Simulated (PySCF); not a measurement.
C$_{2}$H (SMILES [C]#C), doublet (typed; the unrestricted solution is spin-contaminated), at a GFN2-xTB geometry.

Here is a job for PySCF.
```python
from pyscf import gto, scf, ci

mol = gto.Mole()
mol.atom = '''
    C    -0.00000000   -0.00000000   -0.46866096
    C     0.00000000    0.00000000    0.72327087
    H    -0.00000000   -0.00000000   -1.52765945
'''
mol.basis = '6-31g'
mol.spin = 1
mol.verbose = 4
mol.build()

mf = scf.UHF(mol)
mf.kernel()

myci = ci.CISD(mf)
myci.kernel()
print('E(CISD) = %.10f' % myci.e_tot)
```

Give the SCF-reference <S^2> at the level PySCF with CISD/6-31G.

1.174

What is the computed total energy (CISD/6-31G)?

-76.278075 Ha

Predict the SCF-reference Mulliken (on the basis functions themselves) charges in atom order from CISD/6-31G.

C1 -0.20, C2 -0.09, H3 0.29

These values belong to the state on which the SCF converged, which isn't shown to be the lowest.
